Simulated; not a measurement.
Values are calculated unless marked as measured or tabulated.
Problem. The mean radii <r> (bohr) of the occupied orbitals of an atom or ion are listed with their occupations. Code: a radial shooting solver on a logarithmic mesh with Libxc functionals. Model: scalar-relativistic Kohn-Sham, LDA (Slater exchange, Perdew-Wang correlation), spin-polarised, spherical densities, finite nucleus; Fermi nuclear charge, rms radius of each element as measured or else 0.836 A^(1/3) + 0.57 fm.

orbital  occ.       <r>
1s up       1  0.009989
1s down     1  0.009989
2s up       1   0.04193
2s down     1   0.04193
2p up       3   0.04206
2p down     3   0.04206
3s up       1    0.1094
3s down     1    0.1094
3p up       3    0.1187
3p down     3    0.1187
3d up       5    0.1095
3d down     5    0.1095
4s up       1    0.2333
4s down     1    0.2333
4p up       3    0.2612
4p down     3    0.2612
4d up       5    0.2697
4d down     5    0.2697
4f up       7    0.2562
4f down     7    0.2561
5s up       1    0.4602
5s down     1    0.4601
5p up       3    0.5309
5p down     3    0.5306
5d up       5    0.5970
5d down     5    0.5964
6s up       1    0.9090
6s down     1    0.9079
5f up       7    0.6976
5f down     6    0.6958
6p up       3     1.073
6p down     1     1.073

Name the element and its charge. Open shells, if any, are filled with parallel spins first.

Solution. Z = 111, roentgenium, charge +14: Rg14+ in [Hg] 5f13 6p4. The 1s radius gives Z: for a bare nucleus <r> = (2 gamma + 1)/(2Z) with gamma = sqrt(1 - (Z/c)^2), 0.009788 bohr for Z = 111, and screening makes it slightly larger (0.009989 here). The occupations add up to 97, and the charge is Z minus that.

Timing: the run behind this took 0.48 s of wall time on one thread (processor not recorded).
